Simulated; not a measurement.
Reactions of `ClCC(Cl)Cl`.

Gas-phase electronic energies from the program, PBE0-D4/def2-TZVP geometries. CCSD(T)/CBS is the MP2 limit (def2-TZVPP, def2-QZVPP) plus CCSD(T) − MP2 in def2-TZVPP, frozen cores. This one scheme is used for every species, atoms too. Functionals use def2-TZVPP. Open shells (•) are unrestricted, without spin–orbit coupling. Spin–orbit coupling would lower the free atoms: a little for C, Cl. For Br, Ge outer-core shells are correlated without core-valence functions, so the limit isn't a true one: a few kJ/mol of doubt a bond, and 10 to 20 or more in all where bonds break to atoms. Scalar relativity is left out up to krypton. Each species was taken in one conformer, which may not be the lowest. Close contacts that the SMILES don't draw, and that count in the energies: Cl···Al 2.53 Å in `[AlH2][CH2]C(Cl)Cl`; Cl···B 2.37 Å in `BC(=O)CCl`.

```
                                                    reaction  CCSD(T)/CBS(def2) (eV)
                          `ClCC(Cl)Cl` → 2 C• + 3 Cl• + 3 H•                       ?
                         `ClCC(Cl)Cl` + H₂ → `CCl` + `ClCCl`                   -0.48
                            `ClCC(Cl)Cl` → `Cl[C]Cl` + `CCl`                    3.22
                  `ClCC(Cl)Cl` + `CCl` → `ClCC(Cl)CCl` + HCl                       ?
        `ClCC(Cl)Cl` + `[AlH3]` → `[AlH2][CH2]C(Cl)Cl` + HCl                       ?
                        `ClCC(Cl)Cl` + H₂ → `CC(Cl)Cl` + HCl                   -0.94
                          `ClCC(Cl)Cl` + H₂ → `ClCCCl` + HCl                   -0.96
`ClCC(Cl)Cl` + `[SH][GeH3]` → `[SH][GeH2][CH](Cl)Cl` + `CCl`                   -0.16
                    `ClCC(Cl)Cl` + HBr → `ClC(Cl)Br` + `CCl`                    0.51
               `ClCC(Cl)Cl` + `BC=O` → `BC(=O)CCl` + `ClCCl`                   -0.26
```

Problem. Fill in the missing values. (Estimate.)

Solution. The program gave: `ClCC(Cl)Cl` → 2 C• + 3 Cl• + 3 H•: +28.00 eV; `ClCC(Cl)Cl` + `CCl` → `ClCC(Cl)CCl` + HCl: -0.44 eV; `ClCC(Cl)Cl` + `[AlH3]` → `[AlH2][CH2]C(Cl)Cl` + HCl: -0.90 eV.

Largest T1 diagnostic: 0.021, for `BC=O`.

Wall times of runs on species here (2 to 11 atoms): PBE0-D4/def2-TZVPP single point (17 runs), 0.05 to 6 s each on 2 to 4 threads, plus one NVIDIA H100 GPU for one of the runs; PBE0-D4/def2-TZVP vibrational analysis (14 runs), 0.15 s to 2.7 min each on 2 to 4 threads, plus one NVIDIA H100 GPU for one of the runs. They ran on various AMD EPYC and Arm Neoverse processors (where recorded). Some hosts and some GPUs were shared, and the program was a development build.
